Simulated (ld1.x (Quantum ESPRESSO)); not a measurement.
## Pseudopotential generation for Fr (Z = 87): TM, PBEsol, scalar-relativistic.

ld1.x (Quantum ESPRESSO) 7.5 input, shortened:

```
&input
   title='Fr', zed=87., rel=1, dft='PBESOL', iswitch=3,
   config='[Rn] 6d-2 7s1 7p0'
 /
 &inputp
   pseudotype=2, tm=.true., lloc=2,
   nlcc=.true., rcore=3.25
 /
3
7S  1  0   1.00   0.00  4.20  4.20  0.0
7P  2  1   0.00   0.00  4.20  4.20  0.0
6D  3  2  -2.00  -0.05  4.15  4.15  0.0
 &test
   configts(1)='7s1 7p0'
 /
```

All-electron outer shells of the reference configuration (PBEsol, scalar-relativistic, ld1.x):

```
shell  level (eV)  outermost node (bohr)  outermost maximum (bohr)
   6p      -12.24                   1.01                      1.93
   7s       -2.17                   2.12                      4.58
   7p       -0.58                   2.81                      6.92
```

Problem. Does the generator finish with these settings?

Solution. Yes, a potential is produced and its reference levels are reproduced.

Problem. Estimate the cutoffs (Ry, on a coarse ladder) from which the occupation-weighted sum of valence levels, in a spherical-Bessel basis at the reference potential, stays within 10 and 1 mRy of its value at 400 Ry.

Solution. 6 Ry and 6 Ry.

Problem. What does a ghost test show?

Solution. Ghost state, extra bound levels that the all-electron valence spectrum of the same l lacks: s at -2.72 eV. A true bound ghost makes a file unfit for plane-wave use.

Its largest configuration-test error is -6.2 meV (7s0 7p1). 1 of 2 tests not solved or not reliable. Not counted: 7s0.5 7p0 (solver errors, printed error -203 meV).

Run time: the run behind this took 0.99 s of wall time on one thread (processor not recorded).
